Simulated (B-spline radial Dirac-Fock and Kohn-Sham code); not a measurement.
Compton profile of Cf⁶⁴⁺

System: the Cf⁶⁴⁺ ion, [Ar] 3d10 4s2 4p4.

The run's input, task.json:

```json
{"items": [{
  "Z": 98,
  "q": 64,
  "cfg": [[1, 0, 2], [2, 0, 2], [2, 1, 6], [3, 0, 2], [3, 1, 6], [3, 2, 10], [4, 0, 2], [4, 1, 4]],
  "A": 251,
  "rrms": 5.8435,
  "do": ["scatter"],
  "s": [0.0, 0.05, 0.1, 0.15, 0.2, 0.25, 0.3, 0.35, 0.4, 0.45, 0.5, 0.6, 0.7, 0.8, 0.9, 1.0, 1.1, 1.2, 1.4, 1.6, 1.8, 2.0, 2.5, 3.0, 3.5, 4.0, 5.0, 6.0],
  "pz": [0, 0.1, 0.2, 0.3, 0.4, 0.5, 0.6, 0.8, 1.0, 1.2, 1.4, 1.6, 1.8, 2.0, 2.5, 3.0, 4.0, 5.0, 7.0, 10.0, 15.0, 20.0, 30.0, 40.0, 60.0, 100.0],
  "hv_scatter": [1000, 5000, 8047.8, 20000, 30000, 50000, 100000, 200000]
}]}
```

Launch: `python xray_run.py task.json out`

Method: the impulse approximation on configuration-average Dirac-Fock orbitals. Computed with a radial finite-basis atomic code. pz is in atomic units of momentum; subshell profiles are per electron, for a selection of subshells; open shells are spread over both j values by their weights.

| pz | J total | J 3s1/2 | J 4p1/2 | J 4p3/2 |
| --- | --- | --- | --- | --- |
| 0 | 1.072 | 0.0516 | 0.0557 | 0.0601 |
| 0.5 | 1.070 | 0.0514 | 0.0557 | 0.0601 |
| 0.6 | 1.069 | 0.0513 | 0.0557 | 0.0601 |
| 0.8 | 1.066 | 0.0511 | 0.0557 | 0.0601 |
| 1 | 1.063 | 0.0509 | 0.0557 | 0.0600 |
| 1.2 | 1.059 | 0.0506 | 0.0556 | 0.0600 |
| 1.4 | 1.054 | 0.0503 | 0.0556 | 0.0599 |
| 1.6 | 1.048 | 0.0499 | 0.0555 | 0.0598 |
| 1.8 | 1.042 | 0.0494 | 0.0554 | 0.0597 |
| 2 | 1.035 | 0.0489 | 0.0553 | 0.0595 |
| 2.5 | 1.014 | 0.0475 | 0.0547 | 0.0586 |
| 3 | 0.9902 | 0.0459 | 0.0538 | 0.0573 |
| 4 | 0.9323 | 0.0419 | 0.0505 | 0.0526 |
| 5 | 0.8663 | 0.0373 | 0.0451 | 0.0455 |
| 7 | 0.7333 | 0.0275 | 0.0304 | 0.0276 |
| 10 | 0.5816 | 0.0149 | 0.0118 | 0.00978 |
| 15 | 0.4136 | 0.00529 | 0.00545 | 0.00649 |
| 20 | 0.2748 | 0.00414 | 0.00432 | 0.00371 |
| 30 | 0.1242 | 0.00290 | 0.000698 | 0.000557 |
| 40 | 0.06412 | 0.000970 | 0.000333 | 0.000484 |
| 60 | 0.02233 | 0.000138 | 0.000224 | 0.000186 |
| 100 | 0.005597 | 9.81e-05 | 3.88e-05 | 1.57e-05 |

J(0) = 1.072. The 4s1/2 subshell gives the largest part, 16 %.

Mean momentum ⟨p⟩ by subshell (a.u.): 1s1/2 127, 2s1/2 44.9, 2p1/2 57.9, 2p3/2 44.6, 3s1/2 22.5, 3p1/2 26.6, 3p3/2 22.8, 3d3/2 27.2, 3d5/2 26.1, 4s1/2 13.9, 4p1/2 15.6, 4p3/2 14.1.
